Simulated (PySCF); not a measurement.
PySCF input file for AsH5, SMILES [AsH5], PBE/def2-TZVPD. Geometry: PBE0-D3(BJ)/def2-TZVP.

```python
import numpy as np
from pyscf import gto, scf, dft, lo
from pyscf.data import radii
from pyscf.prop.polarizability import rks as pol

mol = gto.M(
    atom='''
    As    0.00000000    0.00000000    0.00000000
    H     0.00000002   -0.00000000    1.60338363
    H    -0.00000002    0.00000000   -1.60338363
    H     1.52914154    0.00000000   -0.00000003
    H    -0.76457077    1.32427542    0.00000001
    H    -0.76457077   -1.32427542    0.00000001
    ''',
    basis='def2-TZVPD',
    charge=0,
    spin=0,
    symmetry=True,
    max_memory=1600,
    verbose=4,
)
mf = dft.RKS(mol, xc='pbe').density_fit(auxbasis='def2-universal-jkfit')
mf.grids.level = 3
mf.conv_tol = 1e-10
mf.max_cycle = 100
mf.kernel()
mf.analyze()

# [left out here: the lines that compute and print the populations, bond orders and multipoles]
```

It prints:

```
PySCF version 2.14.0

[INPUT] verbose = 4
[INPUT] num. atoms = 6
[INPUT] num. electrons = 38
[INPUT] charge = 0
[INPUT] spin (= nelec alpha-beta = 2S) = 0
[INPUT] symmetry True subgroup None
[INPUT] Mole.unit = angstrom
[INPUT] Symbol           X                Y                Z      unit          X                Y                Z       unit  Magmom
[INPUT]  1 As     0.000000000000   0.000000000000   0.000000000000 AA    0.000000000000   0.000000000000   0.000000000000 Bohr   0.0
[INPUT]  2 H      0.000000020000   0.000000000000   1.603383630000 AA    0.000000037795   0.000000000000   3.029955933311 Bohr   0.0
[INPUT]  3 H     -0.000000020000   0.000000000000  -1.603383630000 AA   -0.000000037795   0.000000000000  -3.029955933311 Bohr   0.0
[INPUT]  4 H      1.529141540000   0.000000000000  -0.000000030000 AA    2.889658716296   0.000000000000  -0.000000056692 Bohr   0.0
[INPUT]  5 H     -0.764570770000   1.324275420000   0.000000010000 AA   -1.444829358148   2.502517857293   0.000000018897 Bohr   0.0
[INPUT]  6 H     -0.764570770000  -1.324275420000   0.000000010000 AA   -1.444829358148  -2.502517857293   0.000000018897 Bohr   0.0

nuclear repulsion = 58.2400268607219
point group symmetry = D3h, use subgroup C2v
symmetry origin: [ 0.00000000e+00  0.00000000e+00 -4.97296349e-10]
symmetry axis x: [-2.15606966e-23  1.00000000e+00 -1.10870403e-15]
symmetry axis y: [1.81713450e-09 1.10870403e-15 1.00000000e+00]
symmetry axis z: [ 1.00000000e+00  1.95460322e-23 -1.81713450e-09]
num. orbitals of irrep A1 = 43
num. orbitals of irrep A2 = 10
num. orbitals of irrep B1 = 23
num. orbitals of irrep B2 = 23
number of shells = 43
number of NR pGTOs = 164
number of NR cGTOs = 99
basis = def2-TZVPD
ecp = {}


[settings echo left out]
init E= -2237.61078811666
HOMO (A1) = -0.227948934006257  LUMO (A1) = -0.0713985761124949  gap/eV = 4.25995
cycle= 1 E= -2238.37577134207  delta_E= -0.765  |g|= 0.558  |ddm|=  1.8
HOMO (A1) = -0.165794366447356  LUMO (A1) = -0.0528539872074978  gap/eV = 3.07326
cycle= 2 E= -2238.37217587243  delta_E= 0.0036  |g|=  0.6  |ddm|= 0.674
HOMO (A1) = -0.176764828899481  LUMO (A1) = -0.0506043573609665  gap/eV = 3.43300
cycle= 3 E= -2238.3996139942  delta_E= -0.0274  |g|= 0.0419  |ddm|= 0.369
HOMO (A1) = -0.183424607411596  LUMO (A1) = -0.0555447270166027  gap/eV = 3.47979
cycle= 4 E= -2238.40009300857  delta_E= -0.000479  |g|= 0.00948  |ddm|= 0.0535
HOMO (A1) = -0.183323993880859  LUMO (A1) = -0.0554030590890431  gap/eV = 3.48091
cycle= 5 E= -2238.40011931355  delta_E= -2.63e-05  |g|= 0.00191  |ddm|= 0.0128
HOMO (A1) = -0.183362819363654  LUMO (A1) = -0.0553166188516592  gap/eV = 3.48431
cycle= 6 E= -2238.40012109692  delta_E= -1.78e-06  |g|= 0.000482  |ddm|= 0.00445
HOMO (A1) = -0.183258624295379  LUMO (A1) = -0.0552872096491104  gap/eV = 3.48228
cycle= 7 E= -2238.40012121875  delta_E= -1.22e-07  |g|= 9.57e-06  |ddm|= 0.000985
HOMO (A1) = -0.183258893085259  LUMO (A1) = -0.0552869419328932  gap/eV = 3.48229
cycle= 8 E= -2238.40012121879  delta_E= -3.59e-11  |g|= 4.87e-07  |ddm|= 1.8e-05
HOMO (A1) = -0.183258881528766  LUMO (A1) = -0.055286929399939  gap/eV = 3.48229
Extra cycle  E= -2238.40012121879  delta_E= 9.09e-13  |g|= 2.93e-07  |ddm|= 7.94e-07
converged SCF energy = -2238.40012121879
**** SCF Summaries ****
Total Energy =                       -2238.400121218787262
Nuclear Repulsion Energy =              58.240026860721862
One-electron Energy =                -3231.699143115511106
Two-electron Energy =                  935.058995036001988
Two-electron Coulomb Energy =         1019.558591842306214
DFT Exchange-Correlation Energy =      -84.499596806304197
HOMO-LUMO gap [eV] =                     3.482294189110471
Wave-function symmetry = A1
occupancy for each irrep:     A1   A2   B1   B2
                              10    1    4    4
**** MO energy ****
MO #1 (A1 #1), energy= -424.160952669983 occ= 2
MO #2 (A1 #2), energy= -53.2352098502664 occ= 2
MO #3 (B1 #1), energy= -47.6175725578991 occ= 2
MO #4 (A1 #3), energy= -47.6175725454877 occ= 2
MO #5 (B2 #1), energy= -47.6156030540539 occ= 2
MO #6 (A1 #4), energy= -6.77014291066987 occ= 2
MO #7 (A1 #5), energy= -4.87394119679118 occ= 2
MO #8 (B1 #2), energy= -4.87394117445549 occ= 2
MO #9 (B2 #2), energy= -4.86874089464465 occ= 2
MO #10 (A1 #6), energy= -1.54789474470867 occ= 2
MO #11 (B1 #3), energy= -1.54789458418564 occ= 2
MO #12 (B2 #3), energy= -1.54313713579647 occ= 2
MO #13 (A2 #1), energy= -1.54313689711345 occ= 2
MO #14 (A1 #7), energy= -1.54287638037361 occ= 2
MO #15 (A1 #8), energy= -0.620017198720737 occ= 2
MO #16 (A1 #9), energy= -0.372797697089171 occ= 2
MO #17 (B1 #4), energy= -0.372797634869961 occ= 2
MO #18 (B2 #4), energy= -0.353318925083962 occ= 2
MO #19 (A1 #10), energy= -0.183258881528766 occ= 2
MO #20 (A1 #11), energy= -0.055286929399939 occ= 0
MO #21 (B1 #5), energy= -0.0104353465093201 occ= 0
MO #22 (A1 #12), energy= -0.0104351079127314 occ= 0
MO #23 (B2 #5), energy= 0.0596120714339214 occ= 0
MO #24 (A2 #2), energy= 0.0615009614977069 occ= 0
MO #25 (B2 #6), energy= 0.0615013738522149 occ= 0
MO #26 (B1 #6), energy= 0.0742744270472322 occ= 0
MO #27 (A1 #13), energy= 0.0742746669792238 occ= 0
MO #28 (A1 #14), energy= 0.109751670896721 occ= 0
MO #29 (A1 #15), energy= 0.129398852730636 occ= 0
MO #30 (B2 #7), energy= 0.14782925472324 occ= 0
MO #31 (B1 #7), energy= 0.169547223751541 occ= 0
MO #32 (A1 #16), energy= 0.169549098912071 occ= 0
MO #33 (B1 #8), energy= 0.20035935214869 occ= 0
MO #34 (A1 #17), energy= 0.200359384898524 occ= 0
MO #35 (B1 #9), energy= 0.202291760052754 occ= 0
MO #36 (A1 #18), energy= 0.209916704375069 occ= 0
MO #37 (A2 #3), energy= 0.225323597182607 occ= 0
MO #38 (B2 #8), energy= 0.225325135019886 occ= 0
MO #39 (B2 #9), energy= 0.258658214013466 occ= 0
MO #40 (A2 #4), energy= 0.2975252324813 occ= 0
MO #41 (B2 #10), energy= 0.297526023302911 occ= 0
MO #42 (A1 #19), energy= 0.317727713068771 occ= 0
MO #43 (B1 #10), energy= 0.350921228637376 occ= 0
MO #44 (A1 #20), energy= 0.350921481364211 occ= 0
MO #45 (A2 #5), energy= 0.366210640343499 occ= 0
MO #46 (B2 #11), energy= 0.366211421572117 occ= 0
MO #47 (A1 #21), energy= 0.412372858368862 occ= 0
MO #48 (B1 #11), energy= 0.41237367966632 occ= 0
MO #49 (A1 #22), energy= 0.437701899093815 occ= 0
MO #50 (A1 #23), energy= 0.490301646480064 occ= 0
MO #51 (B2 #12), energy= 0.498230597587199 occ= 0
MO #52 (B1 #12), energy= 0.573235494427895 occ= 0
MO #53 (A1 #24), energy= 0.573235557854525 occ= 0
MO #54 (A1 #25), energy= 0.611853026099423 occ= 0
MO #55 (B1 #13), energy= 0.611854522261947 occ= 0
MO #56 (B2 #13), energy= 0.677619548142058 occ= 0
MO #57 (A1 #26), energy= 0.693020231130538 occ= 0
MO #58 (A1 #27), energy= 0.872600974129532 occ= 0
MO #59 (B1 #14), energy= 0.99216237924318 occ= 0
MO #60 (A2 #6), energy= 1.07900041867903 occ= 0
MO #61 (B2 #14), energy= 1.07900053421484 occ= 0
MO #62 (A1 #28), energy= 1.08991397762819 occ= 0
MO #63 (B1 #15), energy= 1.08991404289888 occ= 0
MO #64 (B2 #15), energy= 1.14638698832949 occ= 0
MO #65 (A2 #7), energy= 1.14638793165826 occ= 0
MO #66 (A1 #29), energy= 1.23026641362231 occ= 0
MO #67 (B2 #16), energy= 1.25792747568318 occ= 0
MO #68 (A1 #30), energy= 1.28735590423039 occ= 0
MO #69 (B1 #16), energy= 1.28735658402051 occ= 0
MO #70 (A1 #31), energy= 1.45213495020862 occ= 0
MO #71 (B2 #17), energy= 1.56074165532553 occ= 0
MO #72 (A2 #8), energy= 1.56074219383147 occ= 0
MO #73 (B1 #17), energy= 1.68565396760212 occ= 0
MO #74 (A1 #32), energy= 1.68565515475471 occ= 0
MO #75 (B2 #18), energy= 1.75839540224676 occ= 0
MO #76 (A1 #33), energy= 1.89294837976145 occ= 0
MO #77 (B1 #18), energy= 1.89295002342549 occ= 0
MO #78 (B2 #19), energy= 2.03148126559057 occ= 0
MO #79 (A2 #9), energy= 2.0314848830308 occ= 0
MO #80 (B1 #19), energy= 2.09113723622565 occ= 0
MO #81 (A1 #34), energy= 2.13354443821297 occ= 0
MO #82 (A1 #35), energy= 2.19912412765825 occ= 0
MO #83 (B1 #20), energy= 2.19912444233416 occ= 0
MO #84 (B2 #20), energy= 2.21868128766108 occ= 0
MO #85 (B1 #21), energy= 2.49920294666216 occ= 0
MO #86 (A1 #36), energy= 2.49920397492041 occ= 0
MO #87 (A1 #37), energy= 2.54221459535319 occ= 0
MO #88 (B2 #21), energy= 2.61592402824264 occ= 0
MO #89 (A1 #38), energy= 2.71212449677665 occ= 0
MO #90 (B1 #22), energy= 2.91982142399003 occ= 0
MO #91 (A1 #39), energy= 2.91982350298434 occ= 0
MO #92 (A1 #40), energy= 2.93532174542663 occ= 0
MO #93 (A2 #10), energy= 3.11654919648554 occ= 0
MO #94 (B2 #22), energy= 3.11654922285523 occ= 0
MO #95 (A1 #41), energy= 3.38121333728647 occ= 0
MO #96 (B1 #23), energy= 3.38121400781173 occ= 0
MO #97 (B2 #23), energy= 3.40341884739544 occ= 0
MO #98 (A1 #42), energy= 3.81458596207088 occ= 0
MO #99 (A1 #43), energy= 6.15640481688637 occ= 0
 ** Mulliken pop on meta-lowdin orthogonal AOs  **
 ** Mulliken pop  **
pop of  0 As 1s           1.99997
pop of  0 As 2s           1.99962
pop of  0 As 3s           1.99873
pop of  0 As 4s           1.31199
pop of  0 As 5s           0.00277
pop of  0 As 6s           0.00137
pop of  0 As 7s           0.00056
pop of  0 As 2px          1.99997
pop of  0 As 2py          1.99997
pop of  0 As 2pz          1.99997
pop of  0 As 3px          1.99976
pop of  0 As 3py          1.99976
pop of  0 As 3pz          1.99978
pop of  0 As 4px          1.00715
pop of  0 As 4py          1.00715
pop of  0 As 4pz          1.13284
pop of  0 As 5px          0.01038
pop of  0 As 5py          0.01038
pop of  0 As 5pz          0.00638
pop of  0 As 6px          0.00310
pop of  0 As 6py          0.00310
pop of  0 As 6pz          0.00127
pop of  0 As 3dxy         1.99939
pop of  0 As 3dyz         1.99961
pop of  0 As 3dz^2        1.99957
pop of  0 As 3dxz         1.99961
pop of  0 As 3dx2-y2      1.99939
pop of  0 As 4dxy         0.00363
pop of  0 As 4dyz         0.00028
pop of  0 As 4dz^2        0.02124
pop of  0 As 4dxz         0.00028
pop of  0 As 4dx2-y2      0.00363
pop of  0 As 5dxy         0.00069
pop of  0 As 5dyz         0.00005
pop of  0 As 5dz^2        0.00038
pop of  0 As 5dxz         0.00005
pop of  0 As 5dx2-y2      0.00069
pop of  0 As 6dxy         0.00002
pop of  0 As 6dyz         0.00001
pop of  0 As 6dz^2        0.00672
pop of  0 As 6dxz         0.00001
pop of  0 As 6dx2-y2      0.00002
pop of  0 As 7dxy         0.00001
pop of  0 As 7dyz         0.00001
pop of  0 As 7dz^2        0.00054
pop of  0 As 7dxz         0.00001
pop of  0 As 7dx2-y2      0.00001
pop of  0 As 4f-3         0.00000
pop of  0 As 4f-2         0.00000
pop of  0 As 4f-1         0.00020
pop of  0 As 4f+0         0.00103
pop of  0 As 4f+1         0.00020
pop of  0 As 4f+2         0.00000
pop of  0 As 4f+3         0.00183
pop of  1 H 1s            1.17056
pop of  1 H 2s            0.00615
pop of  1 H 3s            0.00470
pop of  1 H 2px           0.00010
pop of  1 H 2py           0.00010
pop of  1 H 2pz           0.00098
pop of  1 H 3px           0.00079
pop of  1 H 3py           0.00079
pop of  1 H 3pz           0.00354
pop of  2 H 1s            1.17056
pop of  2 H 2s            0.00615
pop of  2 H 3s            0.00470
pop of  2 H 2px           0.00010
pop of  2 H 2py           0.00010
pop of  2 H 2pz           0.00098
pop of  2 H 3px           0.00079
pop of  2 H 3py           0.00079
pop of  2 H 3pz           0.00354
pop of  3 H 1s            1.01568
pop of  3 H 2s            0.00619
pop of  3 H 3s            0.00167
pop of  3 H 2px           0.00244
pop of  3 H 2py           0.00045
pop of  3 H 2pz           0.00007
pop of  3 H 3px           0.00125
pop of  3 H 3py           0.00129
pop of  3 H 3pz           0.00079
pop of  4 H 1s            1.01568
pop of  4 H 2s            0.00619
pop of  4 H 3s            0.00167
pop of  4 H 2px           0.00094
pop of  4 H 2py           0.00194
pop of  4 H 2pz           0.00007
pop of  4 H 3px           0.00128
pop of  4 H 3py           0.00126
pop of  4 H 3pz           0.00079
pop of  5 H 1s            1.01568
pop of  5 H 2s            0.00619
pop of  5 H 3s            0.00167
pop of  5 H 2px           0.00094
pop of  5 H 2py           0.00194
pop of  5 H 2pz           0.00007
pop of  5 H 3px           0.00128
pop of  5 H 3py           0.00126
pop of  5 H 3pz           0.00079
 [note: PySCF takes these on meta-Lowdin orbitals]
 ** Mulliken atomic charges  **
charge of    0As =      0.46494
charge of    1H =     -0.18772
charge of    2H =     -0.18772
charge of    3H =     -0.02983
charge of    4H =     -0.02983
charge of    5H =     -0.02983
Dipole moment(X, Y, Z, Debye):  0.00000,  0.00000, -0.00000
Mulliken charges [-0.7662  0.1278  0.1278  0.1702  0.1702  0.1702] spin [0. 0. 0. 0. 0. 0.]
lowdin charges [ 0.5802 -0.1305 -0.1305 -0.1064 -0.1064 -0.1064] spin [0. 0. 0. 0. 0. 0.]
meta_lowdin charges [ 0.4649 -0.1877 -0.1877 -0.0298 -0.0298 -0.0298] spin [0. 0. 0. 0. 0. 0.]
IAO charges [ 0.5705 -0.2099 -0.2099 -0.0503 -0.0503 -0.0503] spin [0. 0. 0. 0. 0. 0.]
bond order As1-H2: Mayer 0.787, Wiberg (Lowdin) 0.993
bond order As1-H3: Mayer 0.787, Wiberg (Lowdin) 0.993
bond order As1-H4: Mayer 0.846, Wiberg (Lowdin) 1.001
bond order H2-H4: Mayer 0.043, Wiberg (Lowdin) 0.148
bond order H3-H4: Mayer 0.043, Wiberg (Lowdin) 0.148
bond order As1-H5: Mayer 0.846, Wiberg (Lowdin) 1.001
bond order H2-H5: Mayer 0.043, Wiberg (Lowdin) 0.148
bond order H3-H5: Mayer 0.043, Wiberg (Lowdin) 0.148
bond order As1-H6: Mayer 0.846, Wiberg (Lowdin) 1.001
bond order H2-H6: Mayer 0.043, Wiberg (Lowdin) 0.148
bond order H3-H6: Mayer 0.043, Wiberg (Lowdin) 0.148
dipole / D [ 0. -0. -0.] traceless quadrupole (Buckingham) / D A [[ 2.5386 -0.     -0.    ]
 [-0.      2.5386 -0.    ]
 [-0.     -0.     -5.0771]]
ESP charges [ 0.4274 -0.1986 -0.1986 -0.0094 -0.0104 -0.0104]
Isotropic polarizability 43.1162086241
Polarizability anisotropy 11.8987796571
```

The run converged.
